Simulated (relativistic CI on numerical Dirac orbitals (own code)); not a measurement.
Calculated at this level of theory: Dirac-Coulomb-Breit CI, orbitals from a KLI potential per configuration, a model potential for QED, unscaled Slater integrals (own radial code, finite nucleus).

The strongest absorption lines from the ground level of an ion, among the configurations computed and to levels below about 23300 eV (vacuum wavelength in nm, gf): 0.06489 (0.64), 0.06890 (1.3), 0.06893 (1.4), 0.06893 (0.64), 0.07172 (0.58), 0.08522 (1.5), 0.08553 (2.1), 0.08553 (2.7).

Task: Which ion is it?
A. Pa80+
B. Db96+
C. Ir68+
D. Pa82+

Result: D. Pa82+ has 9 electrons and the ground level 2s²2p⁵ ²P°3/2; the strongest line goes to 2s²2p⁴3d ²D5/2. The pattern of lines fixes the number of electrons, and along that sequence the line energies rise steadily with the charge (about as its square where n changes within one kind of shell, about linearly where n is kept but much faster in heavy ions where fine structure, which grows about as Z⁴, sets the gap, and irregularly where shells cross), which fixes Z. Configurations outside the model, such as inner-shell arrays, can give stronger lines. At this charge energies of transitions that change n are usually good to better than 1 %, and those within a shell (Δn = 0) to a few per cent.

LS names give the leading component of a level, which can be under half, so a name can repeat, a term be missing and a line seem to break the LS rules.

Cost: the calculation behind this took 0.71 s of wall time on one thread (processor not recorded).
